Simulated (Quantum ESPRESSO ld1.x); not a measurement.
Results of a calculation; reference values are marked as such.
Fr6+, 81 electrons, occupied as [Hg] 6p1 (the NIST ground configuration).

Code: ld1.x of Quantum ESPRESSO 7.5. Model: non-relativistic Kohn-Sham, LDA (Slater exchange, VWN5 correlation), spin-unpolarised, spherical densities, point nucleus; relativity is left out, which matters for an element this heavy.

Energy parts (eV):
total: -611234.57
kinetic: 611055.43
electron-nucleus: -1446727.80
Hartree: 234956.78
exchange-correlation: -10518.98

Orbitals (lengths in bohr, moments of r in powers of bohr):
orbital  occ.  eigenvalue (eV)   <1/r>      <r>
1s          2       -89409.752   86.40  0.01740
2s          2       -15352.569   20.43  0.07297
2p          6       -14827.021   20.48  0.06156
3s          2        -3820.928   7.997   0.1826
3p          6        -3566.455   7.961   0.1734
3d         10        -3089.680   7.906   0.1506
4s          2         -960.766   3.572   0.3944
4p          6         -846.127   3.493   0.3951
4d         10         -632.899   3.333   0.3945
4f         14         -340.046   3.065   0.3895
5s          2         -242.707   1.607   0.8374
5p          6         -200.760   1.513   0.8815
5d         10         -129.135   1.299    1.009
6s          2          -81.207  0.7213    1.790
6p          1          -68.582  0.6586    1.952

The highest occupied level is 6p at -68.582 eV. Summed over all electrons, <r^2> = 35.96 bohr^2, which gives a Langevin (diamagnetic) susceptibility term of -28.5 x 10^-6 cm^3/mol. The density falls to 0.001 e/bohr^3 at r = 3.27 bohr. For comparison, the ionisation energy in NIST's Atomic Spectra Database is 80 eV (theoretical). In exact Kohn-Sham theory the highest level is minus the ionisation energy, but local and semilocal functionals leave it too shallow, through self-interaction and a potential that decays too fast; potentials with the right tail come closer.

Beside tabulated values, note that spin-unpolarised runs miss the spin-polarisation part of the exchange energy of open shells.

Cost: the run behind this took 1.3 s of wall time on one thread (processor not recorded).
